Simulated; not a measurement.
Species: a nucleus of charge 94.5 with 94 electrons. Configuration: [Rn] 5f7 7s1. All-electron calculation, Dirac Kohn-Sham, BLYP, spin-unpolarised, spherical densities, point nucleus; open shells fill j = l - 1/2 first. Program: a radial shooting solver on a logarithmic mesh with Libxc functionals.

Unscreened Slater integrals over Kohn-Sham orbitals (cm^-1). Large and small components are both included.

| integral | value |
|---|---|
| F0(5f7/2,5f7/2) | 134510 |
| F2(5f7/2,5f7/2) | 63068 |
| F4(5f7/2,5f7/2) | 40180 |
| F6(5f7/2,5f7/2) | 29171 |
| F0(5f7/2,5f5/2) | 138310 |
| F2(5f7/2,5f5/2) | 65225 |
| F4(5f7/2,5f5/2) | 41643 |
| G2(5f7/2,5f5/2) | 65136 |
| G4(5f7/2,5f5/2) | 41602 |
| G6(5f7/2,5f5/2) | 30235 |
| F0(5f7/2,7s1/2) | 61444 |
| G3(5f7/2,7s1/2) | 5249.4 |
| F0(5f7/2,6p3/2) | 114730 |
| F2(5f7/2,6p3/2) | 50916 |
| G2(5f7/2,6p3/2) | 36598 |
| G4(5f7/2,6p3/2) | 26114 |
| F0(5f5/2,5f5/2) | 142330 |
| F2(5f5/2,5f5/2) | 67598 |
| F4(5f5/2,5f5/2) | 43267 |
| F0(5f5/2,7s1/2) | 61909 |
| G3(5f5/2,7s1/2) | 4594.0 |
| F0(5f5/2,6p3/2) | 117090 |
| F2(5f5/2,6p3/2) | 51317 |
| G2(5f5/2,6p3/2) | 35791 |
| G4(5f5/2,6p3/2) | 25737 |
| F0(7s1/2,7s1/2) | 49217 |
| F0(7s1/2,6p3/2) | 60518 |
| G1(7s1/2,6p3/2) | 7223.0 |
| F0(6p3/2,6p3/2) | 106060 |
| F2(6p3/2,6p3/2) | 57525 |

Time and hardware: the run behind this took 0.38 s of wall time on one thread (processor not recorded).
